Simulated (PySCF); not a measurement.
**Does the structure fit the spectrum?**

A compound C4H8OSi2 gives the data below (simulated from a calculation) and was assigned the structure `[SiH3]OC1=CC=C[SiH2]1`.

13C{1H} NMR (computed): δ 163.9 (CH), 155.1 (CH2), 145.1 (C), 93.3 (CH).

1H NMR (500 MHz, computed): δ 7.21 (d, 1H), 7.00 (m, 1H), 6.90 (m, 1H), 5.32 (s, 2H), 4.81 (m, 2H), 4.48 (m, 1H).

Computed data (PySCF): σ from GIAO-PBE0/pcSseg-1, structure optimised with GFN2-xTB. Fast rotation and ring inversion assumed for equivalent nuclei, in vacuum, relativity neglected, a single conformation.

Chemical shifts δ = σref − σ; 1H (31.72 ppm) and 13C (186.93 ppm) against TMS, all at this level.

(1) Compare with the shifts computed for the proposed structure, pairing carbons in order of shift.

(2) Which isomer fits?

## Answers

(1) Atoms are numbered as in `[SiH3:1][O:2][C:3]1=[CH:4][CH:5]=[CH:6][SiH2:7]1`. Each H is labelled by its parent atom.

```
atom  computed for proposal  given list  difference
  C3                  174.0       163.9       +10.1
  C5                  158.5       155.1        +3.4
  C4                  131.6       145.1       -13.5
  C6                  116.6        93.3       +23.3
```

The rms difference is 14.5 ppm and the largest +23.3 ppm at C6 (alkene CH). The carbon types in order of shift don't match either: C, CH, CH, CH for the proposal against CH, CH2, C, CH in the data. The proposal doesn't fit.

(2) SMILES C=C1[SiH2]C=CO[SiH2]1.

1. Carbon types of the structure: 1 × C, 2 × CH, 1 × CH2, leaving 4 H on heteroatoms.
2. δC 163.9: alkene carbon bearing oxygen; an sp2 carbon further deshielded by the attached heteroatom.
3. δC 155.1: terminal =CH2 carbon; the olefinic region.
4. δC 145.1: fully substituted alkene carbon; as expected for a trigonal carbon in a double bond.
5. δC 93.3: β carbon of an enol-ether or enamine type C=C; the O or N lone pair pushes π density onto this β carbon and shields it.

The shifts were computed for this structure.

Shifts are as computed. Against solution values, carbons near 30 ppm lie about +3 ppm off and those near 130 ppm about +5 ppm. Of 1211 compounds with measured shifts, 218 miss one by over three times the rms of a fit or turn the order of signals round; such compounds aren't used in these exercises. Multiplicities follow the n + 1 count of equivalent neighbours, as no J values were calculated; m marks all less simple cases, F and P coupling included.

Of two timed runs behind this (PBE0/pcSseg-1 NMR shielding; inputs of 15 atoms), the shorter took 15 s of wall time and the longer 78 s, on one thread of AMD EPYC 9R45 or Intel Xeon at 2.5 GHz. The hosts were shared with other jobs, which can slow a run.
